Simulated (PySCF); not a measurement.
C10H9Cl.
Cartesian coordinates in Å at the GFN2-xTB level; atoms count from 1:
```
atom  x, y, z in Å
C1    -0.4148    3.0643   -0.8203
C2    -0.6142    1.9208   -0.5135
C3    -0.8764    0.5686   -0.1810
C4    -2.1189    0.0247   -0.5033
C5    -2.3965   -1.2941   -0.2030
C6    -1.4363   -2.0808    0.4094
C7    -0.2025   -1.5329    0.7234
Cl8    0.9753   -2.5617    1.4756
C9     0.1060   -0.2050    0.4529
C10    1.4484    0.3808    0.7770
C11    2.4249    0.1613   -0.3808
H12   -0.2335    4.0637   -1.0831
H13   -2.8558    0.6463   -0.9897
H14   -3.3590   -1.7167   -0.4479
H15   -1.6373   -3.1149    0.6414
H16    1.8469   -0.0887    1.6778
H17    1.3415    1.4516    0.9596
H18    2.0530    0.6424   -1.2830
H19    2.5468   -0.9014   -0.5778
H20    3.3973    0.5824   -0.1367
```

NICS is the negative of the GIAO shielding at a point without a nucleus: at the ring centre (0) and 1 Å above and below it (1); zz is the component along the ring normal. Level: GIAO PBE0/pcSseg-1 (PySCF, non-relativistic, gas phase) on the GFN2-xTB geometry, one conformer.

Ring bond lengths (Å), with Mayer bond orders in brackets: C3–C4 1.394 (1.43), C4–C5 1.381 (1.44), C5–C6 1.384 (1.42), C6–C7 1.386 (1.39), C7–C9 1.390 (1.30), C9–C3 1.402 (1.32).

Question: Give the NICS values of each ring in ppm.

Answer: 
```tsv
ring	type	NICS(0)	NICS(1), two faces	NICS(1)zz, two faces	rms pucker (Å)	centre to ring atoms, mean (Å)
C3–C4–C5–C6–C7–C9	6-membered carbocycle; formal bonds all aromatic	-8.8	-10.8 / -10.7	-24.9 / -25.0	0.00	1.39
```

Question: What do they say, and how far can they be read as aromaticity?

Answer: 
- C3–C4–C5–C6–C7–C9: mean NICS(1)zz -24.9 ppm, shielded. The ring is flat and has no four-coordinate atom; by the NICS criterion it is aromatic.

Question: How equal are the bonds by HOMA? HOMA takes Krygowski's 1993 parameters.

Answer: 
- C3–C4–C5–C6–C7–C9: HOMA 0.99 = 1 − EN − GEO, with mean bond length 1.389 Å, EN = α(Ropt − mean)² = 0.001 and GEO = α × variance = 0.013. The geometric and the magnetic index point the same way.

Question: What is the mean of the two in-plane components of NICS at the first NICS(1) probe listed for ring C3–C4–C5–C6–C7–C9, 1 Å off the ring?

Answer: The isotropic value is a third of the trace: (3 × -10.8 − (-24.9))/2 = -3.8 ppm.

Question: Give the inner angles of the rings and the Hirshfeld charges of the ring atoms.

Answer: 
- C3–C4–C5–C6–C7–C9: C3 120.9° (+0.007 e), C4 120.1° (-0.040 e), C5 120.0° (-0.045 e), C6 119.5° (-0.055 e), C7 122.1° (+0.017 e), C9 117.4° (+0.012 e); sum 720.0° against 720° for a flat convex ring.

Question: How shielded are the nuclei of the rings and their hydrogens (means over atoms taken as equivalent)?

Answer: 
| atoms | environment | σ isotropic (ppm) |
| --- | --- | --- |
| C3 | substituted aromatic carbon | 60.0 |
| C4 | aromatic CH carbon | 47.9 |
| C5 | aromatic CH carbon | 55.1 |
| C6 | aromatic CH carbon | 50.7 |
| C7 | aromatic C–Cl carbon | 42.1 |
| C9 | substituted aromatic carbon | 34.3 |
| H13 | aromatic hydrogen | 23.94 |
| H14 | aromatic hydrogen | 24.32 |
| H15 | aromatic hydrogen | 24.09 |

Cost: the PBE0/pcSseg-1 NMR shielding run behind this (20 atoms in its input) took 1.7 min of wall time on one thread of Arm Neoverse N1, with a peak memory of 1 GiB. The host was shared, so the time is rough.
